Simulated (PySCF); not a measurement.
## Telling isomers of C₅H₇Cl₃ apart by NMR

Relativity neglected, fast rotation and ring inversion assumed for equivalent nuclei, isolated molecule, a single conformation. Shielding tensors at PBE0/pcSseg-1 (GIAO); structure optimised with GFN2-xTB; PySCF.

Referencing at the same level of theory: TMS for 1H, 13C. Where no couplings were computed, multiplicities follow the n + 1 count of equivalent neighbours, and m marks all less simple cases (inequivalent or close neighbours, rings, F or P nearby). Shifts are as computed. Against solution values, carbons near 30 ppm lie about +3 ppm off and those near 130 ppm about +5 ppm; carbons on Cl a further +6 ppm. Of 1211 compounds with measured shifts, 218 miss one by over three times the rms of a fit or turn the order of signals round; such compounds aren't used in these exercises. Carbons bonded to Cl come out too deshielded.

(1) Tabulate the signals of `ClC(Cl)(Cl)C1CCC1`, `C=C(C)CC(Cl)(Cl)Cl` and their relative energies.

(2) What is the quickest way to tell ClC(Cl)(Cl)C1CCC1 from C=C(C)CC(Cl)(Cl)Cl?

## Answers

(1) 
```json
{"SMILES": "ClC(Cl)(Cl)C1CCC1", "carbon types": "1×C 1×CH 3×CH2", "δC": "127.9, 55.1, 25.7, 13.3", "δH": "3.26 (m, 1H), 2.40 (m, 2H), 2.26 (m, 2H), 1.85 (m, 1H), 1.74 (m, 1H)", "E rel. (kcal/mol)": "0.0"}
{"SMILES": "C=C(C)CC(Cl)(Cl)Cl", "carbon types": "2×C 2×CH2 1×CH3", "δC": "148.5, 128.4, 122.9, 67.3, 26.8", "δH": "5.55 (br s, 1H), 5.34 (br s, 1H), 3.24 (s, 2H), 2.11 (s, 3H)", "E rel. (kcal/mol)": "1.6"}
```

Energies are electronic energies at PBE0/pcSseg-1 on these geometries, without zero-point or thermal terms, each for the one conformer computed, which needn't be the lowest.

(2) Count the carbon signals: 4 against 5. The first has an sp3 CH in a ring at 55.1 ppm, the second a terminal =CH2 carbon at 128.4 ppm. Their most deshielded carbons lie at 127.9 and 148.5 ppm. In the proton spectra the most deshielded non-exchanging signals are 3.26 (m, 1H) and 5.55 (br s, 1H).

Cost: of two timed runs behind this (PBE0/pcSseg-1 NMR shielding; inputs of 15 atoms), the shorter needed 52 s of wall time and the longer 57 s, on one thread of Arm Neoverse N1. The hosts were shared with other jobs, which can slow a run.
